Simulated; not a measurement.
Pb V, configuration [Xe] 4f14 5d10. Method: Dirac Kohn-Sham, B86b exchange with PBE correlation, spin-unpolarised, spherical densities, finite nucleus; Fermi nuclear charge, rms radius 5.5012 fm; computed with a radial shooting solver on a logarithmic mesh with Libxc functionals.

Spin-orbit splittings of the eigenvalues, e(l+1/2) - e(l-1/2), with zeta = 2 splitting/(2l+1) and mean radii in bohr:

shell  occ.  splitting (eV)  zeta (eV)  <r> j=l-1/2  <r> j=l+1/2
2p        6            2190       1460      0.05487      0.06379
3p        6           488.5      325.7       0.1644       0.1807
3d       10           104.0      41.59       0.1570       0.1619
4p        6           119.6      79.72       0.3853       0.4198
4d       10           22.32      8.929       0.4245       0.4356
4f       14           5.033      1.438       0.4507       0.4570
5p        6           22.39      14.93       0.9117        1.001
5d       10           2.724      1.089        1.237        1.276
6p        0           3.273      2.182        2.294        2.485

The calculation behind this needed 0.23 s of wall time on one thread (processor not recorded).
